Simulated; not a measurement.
Program: an electronic-structure code. Geometries: PBE0-D4/def2-TZVP. ΔE: electronic, gas phase. CCSD(T)/CBS adds triple-zeta CCSD(T) − MP2 to the extrapolated MP2 energy (def2 sets, frozen cores). DFT in def2-TZVPP. B3LYP here is the variant with VWN-RPA as its local correlation; programs differ in this. Elements past krypton have def2 core potentials. For Sb outer-core shells are correlated without core-valence functions, which leaves a few kJ/mol of doubt a bond. One conformer a species, not always the lowest.

`CC[SiH2][SbH2]` + `CBC` → `CB[CH2][SbH2]` + `CC[SiH3]`  (formal exchange of groups at the Sb–Si bond)

| level | ΔE (kcal/mol) | difference from CCSD(T)/CBS |
| --- | --- | --- |
| PBE-D4 | 7.8 | 1.6 |
| r2SCAN-D4 | 7.6 | 1.4 |
| PBE0-D4 | 8.4 | 2.2 |
| B3LYP-D4 | 7.4 | 1.2 |
| ωB97M-V | 7.1 | 0.9 |
| B2PLYP | 6.7 | 0.5 |
| PBE | 8.0 | 1.8 |
| PBE0 | 8.6 | 2.4 |
| B3LYP | 7.8 | 1.6 |
| HF/def2-TZVPP | 8.9 | 2.7 |
| MP2/def2-TZVPP | 4.9 | -1.3 |
| SCS-MP2/def2-TZVPP | 4.8 | -1.4 |
| CCSD/def2-TZVPP | 6.0 | -0.2 |
| MP2/def2-QZVPP | 5.3 | -0.9 |
| HF/CBS(def2) | 8.7 | 2.5 |
| CCSD/CBS(def2) | 6.9 | 0.7 |
| CCSD(T)/CBS | 6.2 | 0 |

Largest T1 diagnostic among the species: 0.013.

In def2-TZVPP, CCSD(T) changes the Hartree–Fock value by −3.6 kcal/mol (the triples alone add −0.7 kcal/mol) and MP2 changes it by −4.1 kcal/mol.

CCSD(T)/CBS has its own doubt, a few kJ/mol and more with outer-core shells, so smaller differences from it don't rank the levels.

Wall-clock times of runs on species here (10 to 13 atoms): PBE-D4/def2-TZVPP single point (4 runs), 1.9 to 2.5 s each; B3LYP-D4/def2-TZVPP single point (4 runs), 3.6 to 4.9 s each; MP2/def2-QZVPP single point (4 runs), 18 to 26 s each; CCSD(T)/def2-TZVPP single point (4 runs), 39 s to 2.5 min each. They ran on 2 to 4 threads of Intel Xeon Platinum 8488C or Intel Xeon Platinum 8581C (where recorded). Some hosts were shared with other jobs. The program was a development build.
